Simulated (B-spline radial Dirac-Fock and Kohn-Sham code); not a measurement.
# Binding energies of Db²⁷⁺ at several levels of theory

System: Db²⁷⁺ in the configuration [Xe] 4f14 5d10 (predicted ground configuration).

The density-functional columns are spherical, spin-unpolarised Dirac-Kohn-Sham results without Breit or QED terms: −ε is minus the orbital energy of the initial state and ΔSCF the difference of two total energies. The reference in the last column comes from relaxed Dirac-Fock hole states (ΔSCF) with Breit and QED corrections and a finite nucleus. All numbers are from a radial B-spline solver, in eV; a selection of levels is shown. The Kohn-Sham columns are given as differences from the reference. For the 1s level of heavy atoms much of the gap between ΔSCF and the reference is the Breit and QED part, -1186.0 eV here; for other levels the error of the functional can be larger.

```
level  LDA −ε − DF  LDA ΔSCF − DF  Dirac-Fock
   1s       +214.5        +1204.3    161470.5
   2s       -192.6          +13.2     32632.0
2p1/2        -85.2         +187.5     31612.7
2p3/2       -173.3          +19.9     24138.1
   3s       -145.9          -74.6      9203.9
3p1/2       -112.8          -35.5      8735.3
3p3/2       -120.3          -56.1      6940.1
3d3/2        -93.7          -17.9      6227.8
3d5/2        -98.7          -26.8      5900.8
   4s        -93.2          -56.4      3086.1
4p1/2        -79.7          -42.5      2865.4
4p3/2        -78.0          -44.7      2358.9
4d3/2        -61.8          -27.8      2016.7
4d5/2        -61.5          -28.5      1929.3
4f5/2        -37.5           -2.3      1477.7
4f7/2        -38.2           -3.5      1453.3
   5s        -38.6          -16.9      1262.7
5p1/2        -30.9           -9.5      1163.9
5p3/2        -32.3          -13.0      1014.9
5d3/2        -17.0           +1.6       861.6
5d5/2        -17.4           +0.7       837.4
```

For the outermost level NIST gives 838 ± 4 eV (theoretical); the differences from it are LDA −ε -18.09, LDA ΔSCF +0.05, Dirac-Fock -0.65 eV.

Values without a named source are computed, but for edge energies of neutral atoms, which are taken from tables.
